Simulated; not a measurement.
Reaction (formal exchange of groups at the Se–Si bond): `C[Si](F)(Cl)[SeH]` + `B1[SiH2]S1` → `[SeH][SiH]1BS1` + `C[SiH](F)Cl`

Computed with an electronic-structure code on PBE0-D4/def2-TZVP structures; ΔE is electronic, products minus reactants. CCSD(T)/CBS adds triple-zeta CCSD(T) − MP2 to the extrapolated MP2 energy (def2 sets, frozen cores). Functionals use def2-TZVPP. HSE06 is defined as in plane-wave codes. For Se outer-core shells are correlated without core-valence functions, which leaves a few kJ/mol of doubt a bond. Scalar relativity is left out up to krypton. Each species was taken in one conformer, which may not be the lowest.

**Question.** Is it downhill or uphill in electronic energy at CCSD(T)/CBS, and by how much? (Best estimate.)

**Answer.** The program gave: Nearly level: ΔE = -0.6 kcal/mol.

**Question.** What do these levels give: LDA (SPW92), r2SCAN-D4, HSE06-D4, CAM-B3LYP-D4, ωB97M-V, revPBE, BLYP, CCSD(T)/def2-SVP, HF/def2-TZVPP, HF/def2-QZVPP, MP2/def2-QZVPP, MP2/CBS(def2)? (Best estimate.)

**Answer.** Computed: LDA (SPW92) -0.1, r2SCAN-D4 -0.5, HSE06-D4 -0.6, CAM-B3LYP-D4 -0.3, ωB97M-V -0.1, revPBE -1.4, BLYP -1.4, CCSD(T)/def2-SVP -0.8, HF/def2-TZVPP -1.3, HF/def2-QZVPP -1.4, MP2/def2-QZVPP -0.9, MP2/CBS(def2) -0.8 kcal/mol.

Largest T1 diagnostic among the species: 0.017.

Leaving LDA and LC-ωPBE aside and taking each functional with its dispersion term where it has one, the values, not all of them listed here, spread over 1.1 kcal/mol, from B2PLYP to B97M-V. LDA lies +0.9 kcal/mol from PBE without D4. The D4 term adds +0.8 kcal/mol with B3LYP and +0.4 kcal/mol with PBE0; it sums over pairs of atoms, weighted by their polarisabilities, and B3LYP, whose exchange is more repulsive, gets the larger term.

B3LYP here is the variant with VWN-RPA as its local correlation; programs differ in this.

Wall times of runs on species here (6 to 9 atoms): LC-wPBE/def2-TZVPP single point (2 runs), 2 to 3.6 s each on 2 threads; r2SCAN-D4/def2-TZVPP single point (4 runs), 3.9 to 11 s each on 2 to 4 threads; wB97M-V/def2-TZVPP single point (4 runs), 8.5 to 26 s each on 2 to 4 threads; PBE0-D4/def2-TZVP vibrational analysis (4 runs), 49 s to 5.4 min each on 2 to 4 threads. They ran on various Arm Neoverse processors (where recorded). Some hosts were shared, and the program was a development build.
